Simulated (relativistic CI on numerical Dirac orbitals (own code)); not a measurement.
Radial parameters of Mc CVIII

Method of calculation: Dirac-Coulomb-Breit CI, separate exchange-only KLI orbitals for each configuration, QED by a radiative potential, unscaled Slater integrals (own radial code, finite nucleus).

Slater integrals F^k, G^k are unscaled and averaged over j, outside the closed core 1s2; ζ comes from projecting the Hamiltonian with its Breit term on Σ l·s of the shell.

- 2s²2p⁴: F^2(2p,2p) = 2.327e+06, ζ(2p) = 6.9892e+07 cm⁻¹; <r>(2p) = 0.03754, <r^2>(2p) = 0.001794 (bohr units).
- 2s2p⁵: G^1(2s,2p) = 2.7435e+06, ζ(2p) = 6.9925e+07 cm⁻¹; <r>(2s) = 0.0375, <r^2>(2s) = 0.001741, <r>(2p) = 0.03755, <r^2>(2p) = 0.001795 (bohr units).
- 2s²2p³3s: F^2(2p,2p) = 2.3353e+06, ζ(2p) = 7.0401e+07, G^1(2p,3s) = 303970 cm⁻¹; <r>(2p) = 0.03741, <r^2>(2p) = 0.001781, <r>(3s) = 0.09391, <r^2>(3s) = 0.01026 (bohr units).

Averages of the first 10 configurations, taken without configuration mixing, which lowers the lowest level and can move excited configurations by several eV; other configurations of the list can lie among them:

```csv
Configuration,Parity,States,Average energy above the lowest level (eV)
2s²2p⁴,even,15,8662.0
2s2p⁵,odd,12,18073.9
2p⁶,even,1,27607.9
2s²2p³3s,odd,40,32528.7
2s²2p³3p,even,120,35263.7
2s²2p³3d,odd,200,37147.2
2p⁵3s,odd,12,51414.7
2s2p⁴3s,even,60,41910.4
2p⁵3p,even,36,54117.8
2s²2p³4s,odd,40,43263.5
```

Time and hardware: the run behind this took 1.4 s (wall time) on one thread (processor not recorded).
